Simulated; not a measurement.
Shift of the 1s eigenvalue on ionisation to the NIST ground configuration of the next ion, ion minus parent (eV) across the periodic table, neutral atoms in their NIST ground configurations, period by period with the f blocks last; some elements are not shown. Method: scalar-relativistic Kohn-Sham, LDA (Slater exchange, Perdew-Wang correlation), spin-polarised, spherical densities, finite nucleus; open shells are filled with parallel spins first (spin-orbit coupling, left out, can overturn this in heavy ions); Fermi nuclear charge, rms radius of each element as measured or else 0.836 A^(1/3) + 0.57 fm; computed with a radial shooting solver on a logarithmic mesh with Libxc functionals.

He -25.59
Li -8.58  Be -11.53  B -13.08  C -15.35  N -17.49  O -18.61  F -20.87  Ne -22.98
Mg -9.19  Al -8.58  Si -9.87  P -11.10  S -11.82  Cl -13.06  Ar -14.25
K -6.30  Ca -7.06  Sc -7.19  Ti -7.47  V -2.86  Cr -7.32  Mn -8.32  Fe -8.58  Co -3.54  Ni -3.52  Cu -8.75  Zn -9.75  Ga -8.49  Ge -9.31  As -10.12  Se -10.53  Br -11.34  Kr -12.11
Rb -5.92  Sr -6.47  Zr -6.81  Nb -6.68  Mo -7.02  Tc -7.61  Ru -7.54  Rh -7.80  Pd -11.34  Ag -8.29  Cd -8.90  In -7.65  Sn -8.23  Sb -8.81  Te -9.10  I -9.67  Xe -10.22
Cs -5.37  Ba -5.80  Lu -8.97  Hf -9.48  Ta -7.33  W -7.59  Re -7.84  Os -8.09  Ir -8.36  Pt -8.34  Au -8.59  Hg -9.14  Tl -7.45  Pb -7.91  Bi -8.39  Po -8.61  At -9.08  Rn -9.53
Fr -5.42  Ra -5.79  Lr -5.51  Rf -8.60  Db -9.03  Sg -9.45  Bh -9.86  Hs -9.95
La -3.85  Ce -3.95  Pr -5.94  Nd -6.04  Pm -6.13  Sm -6.22  Eu -6.30  Gd -6.43  Tb -6.38  Dy -6.47  Ho -6.55  Er -6.64  Tm -6.72  Yb -6.80
Ac -7.23  Th -7.64  Pa -7.38  U -7.52  Np -6.26  Pu -6.26  Am -6.38  Cm -7.99  Bk -6.55  Cf -6.65  Es -6.76  Fm -6.87  Md -6.97  No -7.08

Run times: 210 timed runs behind this needed 0.02 to 3.2 s of wall time each (median 0.23 s), on one thread (processor not recorded).
